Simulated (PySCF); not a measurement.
**Fine-structure interval of Bh¹⁰²⁺ by level of theory**

Bh¹⁰²⁺ [He] 2s2 2p1 [2p1/2^1, M_J = 1/2] → Bh¹⁰²⁺ [He] 2s2 2p1 [2p3/2^1, M_J = 3/2], as a difference of total energies. Computed with PySCF 2.14 in an uncontracted even-tempered set (15 s from 120 bohr⁻², ratio 2.4; 14 p from 160 bohr⁻², ratio 2.4; 5 d from 490 bohr⁻², ratio 2.6; 4 f from 740 bohr⁻², ratio 2.6), with the two-component X2C-1e Hamiltonian. Correlated levels: nothing frozen; the 22 highest virtual spinors dropped. "Screened" scales the spin-orbit matrix elements by Boettger's factors to mimic the two-electron term; Breit and QED terms are absent.

```csv
method,fine-structure interval (cm⁻¹)
GHF (screened spin-orbit),71881000
GMP2 (screened spin-orbit),71849000
GHF (bare spin-orbit),73775000
```
